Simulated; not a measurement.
**Nudged elastic band run: C$_{2}$H$_{5}$BO$_{2}$**

Input file:

```yaml
crystal:
  periodic: [false, false, false]
  atoms:
    - { symbol: C, position_ang: [-0.100113, -1.07709, 1.3819] }
    - { symbol: C, position_ang: [0.921569, -0.694392, 0.580094] }
    - { symbol: O, position_ang: [0.83134, -0.074153, -0.697704] }
    - { symbol: B, position_ang: [-0.220838, 0.82435, -0.928854] }
    - { symbol: O, position_ang: [-0.287281, 1.233911, -2.253619] }
    - { symbol: H, position_ang: [0.109289, -1.594215, 2.331482] }
    - { symbol: H, position_ang: [-1.154687, -0.883752, 1.131358] }
    - { symbol: H, position_ang: [1.980075, -0.92684, 0.833941] }
    - { symbol: H, position_ang: [-0.947008, 1.217993, -0.078322] }
    - { symbol: H, position_ang: [-1.049346, 1.923088, -2.297175] }
basis:
  gaussian: { orbitals: STO-3G }
hamiltonian:
  xc: revpbe
  dispersion: d4
neb:
  order_check: false
  images: 1
  f_tol: 0.05
  max_iterations: 60
  climbing: true
  final_atoms:
    - { symbol: C, position_ang: [-0.06672753, -1.09299801, 1.36948662] }
    - { symbol: C, position_ang: [0.85503263, -0.63909948, 0.48849629] }
    - { symbol: O, position_ang: [0.62015871, 0.10404321, -0.70474428] }
    - { symbol: B, position_ang: [-0.47450897, 0.98343218, -0.76463697] }
    - { symbol: O, position_ang: [-0.71563349, 1.58272422, -1.9868188] }
    - { symbol: H, position_ang: [0.25018178, -1.69634155, 2.23474588] }
    - { symbol: H, position_ang: [-1.14126238, -0.87423785, 1.26889153] }
    - { symbol: H, position_ang: [1.93432485, -0.8909198, 0.59128774] }
    - { symbol: H, position_ang: [-1.16674743, 1.27337534, 0.14688936] }
    - { symbol: H, position_ang: [-0.01181817, 1.19892173, -2.64049635] }
  initial_path:
    images:
      - { positions_ang: [[-0.100113, -1.07709, 1.3819], [0.921569, -0.694392, 0.580094], [0.83134, -0.074153, -0.697704], [-0.220838, 0.82435, -0.928854], [-0.287281, 1.233911, -2.253619], [0.109289, -1.594215, 2.331482], [-1.154687, -0.883752, 1.131358], [1.980075, -0.92684, 0.833941], [-0.947008, 1.217993, -0.078322], [-1.049346, 1.923088, -2.297175]] }
      - { positions_ang: [[0.05926906, -1.02083938, 1.47791659], [0.89694114, -0.68397968, 0.52189481], [0.61591491, 0.18061344, -0.57084416], [-0.58674679, 0.80260369, -0.93930001], [-0.733005, 1.68614789, -2.09609783], [0.28991401, -1.62862505, 2.27698406], [-0.95623274, -0.55478981, 1.49069387], [1.92360873, -1.10895664, 0.58343157], [-1.64400934, 0.55704675, -0.29860373], [0.21734602, 1.7196788, -2.44297416]] }
      - { positions_ang: [[-0.06672753, -1.09299801, 1.36948662], [0.85503263, -0.63909948, 0.48849629], [0.62015871, 0.10404321, -0.70474428], [-0.47450897, 0.98343218, -0.76463697], [-0.71563349, 1.58272422, -1.9868188], [0.25018178, -1.69634155, 2.23474588], [-1.14126238, -0.87423785, 1.26889153], [1.93432485, -0.8909198, 0.59128774], [-1.16674743, 1.27337534, 0.14688936], [-0.01181817, 1.19892173, -2.64049635]] }
```

Run as:

```bash
$ dft run input.yaml --threads 1 --pin off --max-ram 2048MiB --backend cpu --events-out ev --progress --plain --runs-dir out
```

Output, in part (warnings, iteration lines, the closing report on the highest movable image, with atoms numbered from 0):

```
NEB end point (image 0): max|allowed force component| = 1.112e-2 eV/Å (the criterion of neb.relax_end_points is 1.000e-2)
NEB end point (image 2): max|allowed force component| = 4.273e-3 eV/Å (the criterion of neb.relax_end_points is 1.000e-2)
NEB iter   1: max|band force component| = 3.801e0 eV/Å  barrier→ = 0.5943 eV  barrier← = 0.6795 eV  Δτ_max = 0.1989 Å  (72 SCF iters)
NEB iter   2: max|band force component| = 3.136e0 eV/Å  barrier→ = 0.3969 eV  barrier← = 0.4822 eV  Δτ_max = 0.2000 Å  (34 SCF iters)
NEB iter   3: max|band force component| = 1.216e0 eV/Å  barrier→ = 0.4062 eV  barrier← = 0.4915 eV  Δτ_max = 0.2000 Å  (34 SCF iters)
NEB iter   4: max|band force component| = 6.110e-1 eV/Å  barrier→ = 0.5064 eV  barrier← = 0.5917 eV  Δτ_max = 0.1960 Å  (27 SCF iters)
NEB iter   5: max|band force component| = 5.273e-1 eV/Å  barrier→ = 0.3555 eV  barrier← = 0.4408 eV  Δτ_max = 0.1956 Å  (27 SCF iters)
NEB iter   6: max|band force component| = 7.020e-1 eV/Å  barrier→ = 0.1991 eV  barrier← = 0.2844 eV  CI = image 1  Δτ_max = 0.1950 Å  (28 SCF iters)
NEB iter   7: max|band force component| = 8.904e-1 eV/Å  barrier→ = 0.3600 eV  barrier← = 0.4453 eV  CI = image 1  Δτ_max = 0.2000 Å  (34 SCF iters)
NEB iter   8: max|band force component| = 7.328e-1 eV/Å  barrier→ = 0.5873 eV  barrier← = 0.6725 eV  CI = image 1  Δτ_max = 0.1940 Å  (34 SCF iters)
NEB iter   9: max|band force component| = 5.456e-1 eV/Å  barrier→ = 0.7675 eV  barrier← = 0.8528 eV  CI = image 1  Δτ_max = 0.1950 Å  (34 SCF iters)
NEB iter  10: max|band force component| = 7.839e-1 eV/Å  barrier→ = 0.8093 eV  barrier← = 0.8946 eV  CI = image 1  Δτ_max = 0.0460 Å  (33 SCF iters)
NEB iter  11: max|band force component| = 2.868e-1 eV/Å  barrier→ = 0.7978 eV  barrier← = 0.8831 eV  CI = image 1  Δτ_max = 0.0950 Å  (27 SCF iters)
NEB iter  12: max|band force component| = 3.053e-1 eV/Å  barrier→ = 0.7872 eV  barrier← = 0.8724 eV  CI = image 1  Δτ_max = 0.0443 Å  (28 SCF iters)
NEB iter  13: max|band force component| = 1.045e-1 eV/Å  barrier→ = 0.7807 eV  barrier← = 0.8660 eV  CI = image 1  Δτ_max = 0.0109 Å  (28 SCF iters)
NEB iter  14: max|band force component| = 8.636e-2 eV/Å  barrier→ = 0.7807 eV  barrier← = 0.8659 eV  CI = image 1  Δτ_max = 0.0093 Å  (29 SCF iters)
NEB iter  15: max|band force component| = 7.757e-2 eV/Å  barrier→ = 0.7806 eV  barrier← = 0.8659 eV  CI = image 1  Δτ_max = 0.0052 Å  (22 SCF iters)
NEB iter  16: max|band force component| = 6.447e-2 eV/Å  barrier→ = 0.7803 eV  barrier← = 0.8656 eV  CI = image 1  Δτ_max = 0.0048 Å  (22 SCF iters)
NEB iter  17: max|band force component| = 5.958e-2 eV/Å  barrier→ = 0.7802 eV  barrier← = 0.8655 eV  CI = image 1  Δτ_max = 0.0021 Å  (22 SCF iters)
NEB iter  18: max|band force component| = 5.243e-2 eV/Å  barrier→ = 0.7801 eV  barrier← = 0.8654 eV  CI = image 1  Δτ_max = 0.0041 Å  (22 SCF iters)
NEB iter  19: max|band force component| = 4.736e-2 eV/Å  barrier→ = 0.7800 eV  barrier← = 0.8653 eV  CI = image 1  Δτ_max = 0.0000 Å  (48 SCF iters)
Total energy: -6834.62380246 eV, -251.1677920661 hartree
Atom 0 at     0.036227    -0.769211     1.585404 Å, force     0.005347     0.008256    -0.013657 eV/Å
Atom 1 at     0.840332    -0.777608     0.497543 Å, force     0.003658    -0.014597     0.007154 eV/Å
Atom 2 at     0.806885     0.151423    -0.589911 Å, force    -0.021575     0.016186     0.005593 eV/Å
Atom 3 at    -0.430706     0.555531    -1.110265 Å, force     0.010868     0.011811    -0.023390 eV/Å
Atom 4 at    -0.379599     1.399445    -2.215988 Å, force     0.004394    -0.019998     0.049117 eV/Å
Atom 5 at     0.189608    -1.503850     2.392353 Å, force    -0.001841     0.005102    -0.002599 eV/Å
Atom 6 at    -0.791276    -0.051410     1.702453 Å, force     0.001843     0.002856     0.002776 eV/Å
Atom 7 at     1.689760    -1.490011     0.397750 Å, force    -0.003618    -0.000817    -0.008679 eV/Å
Atom 8 at    -1.433354     0.052388    -0.704134 Å, force     0.000797    -0.005602    -0.006444 eV/Å
Atom 9 at    -0.444878     2.382204    -1.952105 Å, force     0.000126    -0.003196    -0.009871 eV/Å
Dipole moment:     0.016455     0.169930     0.192852 e Å
```

The forces met the threshold. The dihedral O3–B4–O5–H10 jumps by 97° between images 1 and 2, so the path isn't resolved there. Another band between the same ends (5 images) ends at a top of the same energy, where a vibrational analysis finds 1 clearly imaginary mode. So few images can step over the top or miss a turn of the path. Limits of this set-up: minimal basis.

Final band (atoms are numbered from 1 in the order of the input):

```json
{"image": "0", "path coordinate (Å)": "0.00", "energy (kcal/mol)": "0.0", "dihedral O3–B4–O5–H10 (°)": "-177"}
{"image": "1", "path coordinate (Å)": "2.11", "energy (kcal/mol)": "18.0", "dihedral O3–B4–O5–H10 (°)": "-95"}
{"image": "2", "path coordinate (Å)": "4.68", "energy (kcal/mol)": "-2.0", "dihedral O3–B4–O5–H10 (°)": "2"}
```

The run took 25 s on 1 thread of Intel(R) Xeon(R) Platinum 8488C (Sapphire Rapids) (shared host), peak memory 0.19 GiB.
